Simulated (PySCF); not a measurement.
Al2(mu-OH)2(H)4 (Al2H6O2), SMILES [OH][AlH2].[OH][AlH2] (of the two monomers; the molecule is their bridged dimer), neutral, multiplicity 1.

Coordinates come from a TPSSh-D3(BJ)/def2-SVP optimisation. The geometry has at least one imaginary mode, so it is a saddle point at that level. The isomer is the one that the SMILES or the coordinates give; other isomers of the formula were not compared.

Calculation: PBE/def2-TZVP (PySCF).

Symmetry labels are those of the subgroup D2h that the program uses (full group D2h).

Computed valence orbital energies around the gap with their symmetry:
```tsv
orbital	symmetry	energy (eV)
HOMO−7	B1u	-11.60
HOMO−6	B3g	-10.23
HOMO−5	B3u	-9.56
HOMO−4	Ag	-8.70
HOMO−3	B1g	-8.45
HOMO−2	B1u	-7.81
HOMO−1	B2g	-6.75
HOMO	B3u	-6.40
LUMO	B2u	-1.38
LUMO+1	Ag	-0.69
LUMO+2	B3g	-0.12
LUMO+3	Ag	0.51
```
